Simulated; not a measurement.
Start from `C=[C](Cl)[AlH][SiH3]` and change one atom or group to get `C=C(Cl)OC`.

PBE0-D4/def2-TZVP geometries, multiplicity 1. Each molecule was computed in one conformer, which needn't be the lowest.

| property | `C=[C](Cl)[AlH][SiH3]` |
| --- | --- |
| HOMO–LUMO gap (B3LYP/def2-TZVPP) / eV | 4.99 |
| HOMO energy (B3LYP/def2-TZVPP) / eV | -7.39 |
| HOMO energy (ωB97M-V/def2-TZVPP) / eV | -9.61 |
| HOMO–LUMO gap (PBE/def2-TZVPP) / eV | 3.46 |
| LUMO energy (B3LYP/def2-TZVPP) / eV | -2.40 |
| HOMO–LUMO gap (PBE0/def2-TZVPP) / eV | 5.38 |

What does the change do to each property? (An estimate is asked.)

The program gave:
| property | `C=C(Cl)OC` | shift |
| --- | --- | --- |
| HOMO–LUMO gap (B3LYP/def2-TZVPP) / eV | 6.75 | 1.76 |
| HOMO energy (B3LYP/def2-TZVPP) / eV | -6.83 | 0.56 |
| HOMO energy (ωB97M-V/def2-TZVPP) / eV | -9.27 | 0.34 |
| HOMO–LUMO gap (PBE/def2-TZVPP) / eV | 5.02 | 1.56 |
| LUMO energy (B3LYP/def2-TZVPP) / eV | -0.09 | 2.31 |
| HOMO–LUMO gap (PBE0/def2-TZVPP) / eV | 7.22 | 1.84 |

With PBE0 the HOMO rises by 0.53 eV and the LUMO rises by 2.38 eV, so the gap widens by about 1.85 eV. PBE moves the HOMO by 0.59 eV and ωB97M-V by 0.34 eV.

B3LYP here is the variant with VWN-RPA as its local correlation; programs differ in this.

Positive LUMOs are unbound, so they and the gaps depend on the basis.

Wall-clock times of runs on species here (10 to 11 atoms): PBE0-D4/def2-TZVPP single point (2 runs), 2.1 to 2.9 s each; wB97M-V/def2-TZVPP single point (2 runs), 8.5 to 11 s each; PBE0-D4/def2-TZVP relaxation (2 runs), 26 to 70 s each. They ran on 4 threads of Arm Neoverse V2. The hosts were shared, and the program was a development build.
